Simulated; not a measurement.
Species: Fr4+. Configuration: [Hg] 6p3 (the NIST ground configuration). All-electron calculation, Dirac Kohn-Sham, BLYP, spin-unpolarised, spherical densities, finite nucleus; open shells fill j = l - 1/2 first; Fermi nuclear charge, rms radius 5.6951 fm. Program: a radial shooting solver on a logarithmic mesh with Libxc functionals.

Normalised radial functions P(r) = r R(r) (large component), r in bohr:

| r | 5d3/2 | 5d5/2 |
|---|---|---|
| 0.0007735 | 0.0000 | 0.0000 |
| 0.001211 | 0.0001 | 0.0000 |
| 0.00188 | 0.0002 | 0.0001 |
| 0.002942 | 0.0005 | 0.0002 |
| 0.004568 | 0.0015 | 0.0008 |
| 0.00715 | 0.0043 | 0.0027 |
| 0.0111 | 0.0122 | 0.0087 |
| 0.01738 | 0.0346 | 0.0272 |
| 0.0272 | 0.0910 | 0.0769 |
| 0.04223 | 0.2051 | 0.1833 |
| 0.0661 | 0.3675 | 0.3455 |
| 0.1026 | 0.4097 | 0.4100 |
| 0.1606 | 0.0420 | 0.0816 |
| 0.2494 | -0.5407 | -0.5048 |
| 0.3904 | -0.3646 | -0.4035 |
| 0.611 | 0.6905 | 0.6172 |
| 0.9487 | 1.1371 | 1.1273 |
| 1.485 | 0.6046 | 0.6401 |
| 2.306 | 0.1246 | 0.1424 |
| 3.609 | 0.0069 | 0.0087 |
| 5.603 | 0.0001 | 0.0001 |

5d3/2: eigenvalue -99.304 eV, 2 radial nodes at r = 0.166, 0.463 bohr, <r> = 1.01 bohr, 90 % of the charge inside 1.48 bohr. 5d5/2: eigenvalue -94.276 eV, 2 radial nodes at r = 0.171, 0.476 bohr, <r> = 1.04 bohr, 90 % of the charge inside 1.53 bohr.

Cost: the calculation behind this took 0.19 s of wall time on one thread (processor not recorded).
